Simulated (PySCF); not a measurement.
H$_{3}$BO (SMILES BO), singlet, geometry from GFN2-xTB.

Input for PySCF:
```python
from pyscf import gto, scf, dft, solvent

mol = gto.M(
    atom='''
B    -0.440589   -0.544823    0.063087
H    -0.342800   -1.270403    0.978173
H    -1.267257   -0.704566   -0.765188
O     0.429648    0.454221    0.023073
H     0.375815    1.065317   -0.712999
''',
    basis='6-31g',
    charge=0,
    spin=0,
    verbose=4,
)

mf = dft.RKS(mol)
mf.xc = 'm062x'
mf = mf.PCM()
mf.with_solvent.method = 'SS(V)PE'
mf.with_solvent.eps = 1.8819
mf.kernel()
```

### Question
What total energy does M062X/6-31G, SS(V)PE(n-hexane) (PySCF) give?

### Answer
-101.821753 Ha

### Question
Give the number of basis functions at the level M062X/6-31G, SS(V)PE(n-hexane).

### Answer
24

### Question
What is the computed HOMO-LUMO gap (M062X/6-31G, SS(V)PE(n-hexane))?

### Answer
11.17 eV

### Question
Predict the nuclear repulsion energy from M062X/6-31G, SS(V)PE(n-hexane).

### Answer
30.8093 Eh

### Question
Predict the Mulliken (on the basis functions themselves) charges in atom order from M062X/6-31G, SS(V)PE(n-hexane).

### Answer
B1 0.33, H2 -0.07, H3 -0.07, O4 -0.61, H5 0.42
